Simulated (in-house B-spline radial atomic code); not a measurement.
Binding energies in Md⁵⁺

NIST's tabulated ground configuration is [Rn] 5f10; each binding energy is the energy of the ion with one electron taken from that subshell, relaxed, less that of the parent. Level of theory: Dirac-Hartree-Fock, average of configuration, Fermi nucleus of rms radius 5.89206 fm; calculated with a B-spline radial code for spherical atoms. Energies include first-order Breit, QED and recoil terms.

```csv
subshell,X-ray name,binding energy (eV),-ε (eV),relaxation (eV)
1s,K,145600,146741.3,113.8
2s,L1,28476.1,28694.7,67.8
2p1/2,L2,27516.8,27744.5,74.4
2p3/2,L3,21434.5,21580.6,66.1
3s,M1,7526.6,7598.2,38.8
3p1/2,M2,7089,7162.2,40.7
3p3/2,M3,5642.6,5695.0,36.1
3d3/2,M4,4971.5,5023.6,40.2
3d5/2,M5,4698.8,4745.9,38.8
4s,N1,2109.8,2136.9,18.6
4p1/2,N2,1906.1,1933.0,18.9
4p3/2,N3,1508.3,1528.4,16.5
4d3/2,N4,1189.5,1208.5,17.0
4d5/2,N5,1119.2,1136.7,16.3
5s,O1,554,563.7,7.5
5p1/2,O2,467.7,476.8,7.2
5p3/2,O3,365.1,371.7,5.8
5d3/2,O4,236.5,241.8,5.1
5d5/2,O5,221,225.8,4.7
6s,P1,135.8,137.6,1.3
6p1/2,P2,105.7,107.2,1.1
6p3/2,P3,85.72,86.50,0.69
5f,-,77.56,80.24,2.87
```

Relaxation = -ε minus the binding energy without Breit, QED and recoil terms.

Emission lines follow as differences of binding energies, with λ = 12398.42 eV·Å / E:

| line | holes | energy (eV) | wavelength (Å) |
| --- | --- | --- | --- |
| K-L3 | 1s → 2p3/2 | 124165.0 | 0.099854 |
| K-L2 | 1s → 2p1/2 | 118082.7 | 0.105 |
| K-M3 | 1s → 3p3/2 | 139956.9 | 0.088587 |
| L3-M5 | 2p3/2 → 3d5/2 | 16735.7 | 0.74084 |
| L2-M4 | 2p1/2 → 3d3/2 | 22545.3 | 0.54993 |
| L1-M3 | 2s → 3p3/2 | 22833.5 | 0.54299 |
| L3-M1 | 2p3/2 → 3s | 13907.9 | 0.89147 |
| L2-N4 | 2p1/2 → 4d3/2 | 26327.3 | 0.47093 |

(1) What screening constant σ does Moseley's law, E = (3/4)·13.6057 eV·(Z - σ)², need for K-L3?

Moseley's non-relativistic formula needs a falling, then negative, screening constant for heavy elements, because relativity binds the 1s electron more strongly than the formula allows.

(2) What does it cost to remove both a 4d3/2 and a 5p1/2 electron?

(3) What does it cost to remove both a 2s and a 4p3/2 electron?

(4) What does it cost to remove both a 3p3/2 and a 3d5/2 electron?

Answers

(1) σ = -9.31.

(2) 1687.7 eV, which is 30.57 eV more than the two single binding energies together.

(3) 30046 eV, which is 61.43 eV more than the two single binding energies together.

(4) 10440 eV, which is 98.53 eV more than the two single binding energies together.

Cost: 39 timed runs behind this took 1.5 to 3.1 s of wall time each (median 1.7 s), on one thread (processor not recorded).
